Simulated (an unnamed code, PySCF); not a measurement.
Species: CHO$_{3}$, charge 0, multiplicity 2. It need not be the lowest isomer of its formula. SMILES: [O]C(O)=O
Geometry from a B3LYP-D3(BJ)/def2-TZVP (unnamed code) optimisation:
```
C
O 1 1.2432
O 1 1.2537 2 115.88
O 1 1.3244 2 124.38 3 180.00
H 4 0.9703 1 109.16 2 0.00
```
Charge 0, spin multiplicity 2.

Quantity: atomisation energy (electronic, to ground-state atoms), in eV. Valence correlation only, unless marked. Open shells are spin-unrestricted. No spin-orbit coupling. Non-relativistic.  The program attaches cautions to a run behind CCSD(T)/aug-cc-pVDZ: other roots.

```csv
level,program,atomisation energy (eV)
BP86-D3(BJ)/def2-TZVPD,PySCF + dftd3,23.43
PBE0/6-31G*,unnamed code,21.79
RPA@PBE/cc-pVQZ,unnamed code,20.28
RI-MP2/cc-pVTZ,unnamed code,21.50
CCSD(T)/6-31G*,unnamed code,19.57
CCSD(T)/aug-cc-pVDZ,unnamed code,19.87
```

The Hartree-Fock reference is unstable (checked in the largest basis), which strains HF and MP2.
